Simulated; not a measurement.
A made-up structure of C₂HSi₂, doublet:

```xyz
5
angstrom
C 0.8655 -2.4500 1.9771
Si 0.1408 -1.2119 0.8890
C 0.0017 0.1483 -0.1024
Si -0.8984 1.1791 -1.1020
H 0.8409 0.3369 0.5172
```

It is relaxed with PBE-D4/def2-SVP and then PBE0-D4/def2-TZVP. Atoms count as bonded within 1.22 times the sum of their covalent radii (H–H: 0.88 Å). The end point is not checked to be a true minimum.

Question: Does its bonding change? (A judgement: the text doesn't fix the answer.)

Answer: By the calculation: Yes. Formed: C1–Si4, Si2–Si4; broken: none.

Where it ends: The first stage lowers the energy by 3.23 eV in 20 steps. It ends as C₂HSi₂ ([C]1[Si]2[CH][Si]12):
| atom | x (Å) | y (Å) | z (Å) |
| --- | --- | --- | --- |
| C1 | -0.3624 | -2.2550 | 0.5976 |
| Si2 | 0.7185 | -0.9815 | 1.3984 |
| C3 | 0.4506 | 0.4752 | 0.3595 |
| Si4 | -0.6146 | -0.7454 | -0.4460 |
| H5 | 0.7583 | 1.5091 | 0.2694 |

Labels in which every atom is bracketed show which atoms are joined, not bond orders.

For scale, one of the runs: PBE0-D4/def2-TZVP relaxation, 142 basis functions, launched by `dft run in.yaml --threads 2 --pin off --events-out ev --progress --plain --max-ram 4352MiB`. The run took about 33 s on 2 CPU threads of an Arm Neoverse V1 (shared host).
